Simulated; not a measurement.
Q: All-electron atom: Pa52+ in [Kr] 4d3. Method: Dirac Kohn-Sham, PBEsol, spin-unpolarised, spherical densities, point nucleus; open shells fill j = l - 1/2 first; computed with a radial shooting solver on a logarithmic mesh with Libxc functionals. Some entries of the table are withheld. Estimate them.

orbital  occ.  eigenvalue (eV)  <r^2> (bohr^2)  <1/r> (bohr^-1)
1s1/2       2              (1)       0.0002697            120.6
2s1/2       2        -23698.52        0.003976            30.42
2p1/2       2        -22942.01        0.002748            30.30
2p3/2       4        -19312.86        0.003910            22.51
3s1/2       2        -7910.372         0.02517            11.22
3p1/2       2        -7576.566         0.02260            11.10
3p3/2       4        -6719.149         0.02832            9.052
3d3/2       4        -6203.902         0.02116            8.932
3d5/2       6        -6027.439         0.02266            8.515
4s1/2       2        -3663.506          0.1008              (2)
4p1/2       2        -3515.268         0.09837            5.208
4p3/2       4        -3234.407          0.1159            4.502
4d3/2       3              (3)          0.1077            4.382
4d5/2       0              (4)          0.1125            4.237

A: 
(1) 1s1/2 eigenvalue (eV): -115490.3
(2) 4s1/2 <1/r> (bohr^-1): 5.294
(3) 4d3/2 eigenvalue (eV): -3008.875
(4) 4d5/2 eigenvalue (eV): -2951.081

Cost: the run behind this took 0.1 s on one thread of Arm Neoverse V2. The host was shared, so the time is rough.
